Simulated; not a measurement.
Reaction (redistribution): `[CH3][Al]([CH3])[OH]` + `[SeH][CH]1[CH2][GeH2]1` → `[CH3][Al]([OH])[SeH]` + `C[CH]1[CH2][GeH2]1`

Gas-phase electronic energies from the program, PBE0-D4/def2-TZVP geometries. CBS: MP2 limit from def2 TZ/QZ plus the TZ coupled-cluster correction, frozen cores. Functionals use def2-TZVPP. B3LYP here is the variant with VWN-RPA as its local correlation; programs differ in this. For Ge, Se outer-core shells are correlated without core-valence functions, which leaves a few kJ/mol of doubt a bond. Scalar relativity is left out up to krypton. Each species was taken in one conformer, which may not be the lowest.

`[CH3][Al]([CH3])[OH]`:

```xyz
11

C     1.640    0.716   -0.473
Al   -0.220    0.169   -0.311
C    -0.904   -0.973    1.119
O    -1.269    0.735   -1.529
H     2.316   -0.144   -0.436
H     1.931    1.372    0.355
H     1.826    1.254   -1.405
H    -0.864   -2.027    0.821
H    -1.945   -0.755    1.372
H    -0.309   -0.882    2.033
H    -2.203    0.533   -1.547
```

`[SeH][CH]1[CH2][GeH2]1`:

```xyz
10

Se    1.153    1.291    1.446
C     0.430    0.572   -0.190
C    -1.094    0.475   -0.236
Ge   -0.224   -1.258   -0.308
H     2.331    0.416    1.515
H     0.891    0.992   -1.078
H    -1.578    0.861   -1.127
H    -1.625    0.711    0.680
H    -0.176   -2.103    0.955
H    -0.108   -1.957   -1.656
```

`[CH3][Al]([OH])[SeH]`:

```xyz
9

C    -0.029    1.609   -0.314
Al    0.015   -0.299    0.014
O    -0.074   -1.372   -1.294
Se    0.175   -1.102    2.195
H    -1.039    2.002   -0.164
H     0.633    2.152    0.366
H     0.265    1.837   -1.341
H    -0.072   -2.324   -1.219
H     0.127   -2.503    1.757
```

`C[CH]1[CH2][GeH2]1`:

Cartesian coordinates in Å:
```
C 0.773 0.287 -1.323
C -0.110 -0.463 -0.363
C 0.345 -0.587 1.086
Ge -1.277 0.471 0.888
H 0.250 0.519 -2.254
H 1.118 1.232 -0.894
H 1.665 -0.300 -1.573
H -0.538 -1.375 -0.773
H 1.254 -0.055 1.349
H 0.269 -1.562 1.555
H -1.144 1.985 1.001
H -2.604 -0.152 1.302
```

```
             level  ΔE (kcal/mol)  difference from CCSD(T)/CBS
            PBE-D4          -29.2                          1.2
         r2SCAN-D4          -30.7                         -0.3
           PBE0-D4          -30.6                         -0.2
          B3LYP-D4          -29.5                          0.9
           ωB97X-V          -29.8                          0.6
           ωB97M-V          -29.4                          1.0
            B2PLYP          -29.7                          0.7
               PBE          -29.3                          1.1
            r2SCAN          -30.7                         -0.3
              PBE0          -30.7                         -0.3
             B3LYP          -29.7                          0.7
     HF/def2-TZVPP          -33.2                         -2.8
    MP2/def2-TZVPP          -29.6                          0.8
SCS-MP2/def2-TZVPP          -29.6                          0.8
   CCSD/def2-TZVPP          -30.3                          0.1
CCSD(T)/def2-TZVPP          -29.8                          0.6
     HF/def2-QZVPP          -32.9                         -2.5
    MP2/def2-QZVPP          -29.9                          0.5
SCS-MP2/def2-QZVPP          -29.8                          0.6
      HF/CBS(def2)          -32.9                         -2.5
     MP2/CBS(def2)          -30.3                          0.1
    CCSD/CBS(def2)          -30.9                         -0.5
       CCSD(T)/CBS          -30.4                            0
```

Largest T1 diagnostic among the species: 0.011.

In def2-TZVPP, CCSD(T) changes the Hartree–Fock value by +3.4 kcal/mol (the triples alone add +0.5 kcal/mol) and MP2 changes it by +3.5 kcal/mol. From PBE to PBE0 (25 % exact exchange), in def2-TZVPP and without D4, ΔE moves by −1.4 kcal/mol.

CCSD(T)/CBS has its own doubt, a few kJ/mol and more with outer-core shells, so smaller differences from it don't rank the levels.

Wall times of runs on species here (9 to 12 atoms): PBE-D4/def2-TZVPP single point (4 runs), 2.5 to 5.5 s each; B3LYP-D4/def2-TZVPP single point (4 runs), 4.7 to 10 s each; wB97X-V/def2-TZVPP single point (4 runs), 8 to 18 s each; wB97M-V/def2-TZVPP single point (4 runs), 12 to 25 s each; MP2/def2-QZVPP single point (4 runs), 20 to 44 s each; CCSD(T)/def2-TZVPP single point (4 runs), 2 to 4.5 min each. They ran on 2 to 4 threads of Arm Neoverse V1 (where recorded). Some hosts were shared with other jobs. The program was a development build.
